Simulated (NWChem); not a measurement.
```
               SMILES            formula  geometry optimised at
-  ------------------  -----------------  ---------------------
A            [O]=[Ge]       GeO, singlet          PBE0/def2-SVP
B   C[NH][Al]([F])[F]           CH4AlF2N    PBE-D3(BJ)/def2-SVP
C  [Si@H]1(F)C(=O)OC1          C2H3FO2Si    PBE-D3(BJ)/def2-SVP
D        C[O][Ge][Cl]  CH3ClGeO, singlet          PBE0/def2-SVP
```

Problem. Rank by dipole moment, lowest first, as NWChem gives it at PBE0/pcseg-2. Flexible species stand in one conformer each, which need not be the lowest.

Solution. D (1.33 D), B (2.65 D), A (3.46 D), C (3.94 D)
